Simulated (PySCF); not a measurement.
Input for PySCF:
```python
from pyscf import gto, scf, dft

mol = gto.M(
    atom='''
Si   -0.000000   -0.000000   -0.101047
H     0.000000    0.000000    1.414657
''',
    basis='def2-tzvp',
    charge=0,
    spin=1,
    verbose=4,
)

mf = dft.UKS(mol)
mf.xc = 'b3lyp'
mf.kernel()
mf.analyze()
```

### Question
What is the computed nuclear repulsion energy (B3LYP/def2-TZVP in PySCF)?

### Answer
4.8878 Eh

### Question
Estimate the number of basis functions that B3LYP/def2-TZVP returns for this input.

### Answer
43

### Question
What HOMO energy does B3LYP/def2-TZVP give?

### Answer
-5.19 eV

The HOMO energy belongs to the state on which the SCF converged, which isn't shown to be the lowest.
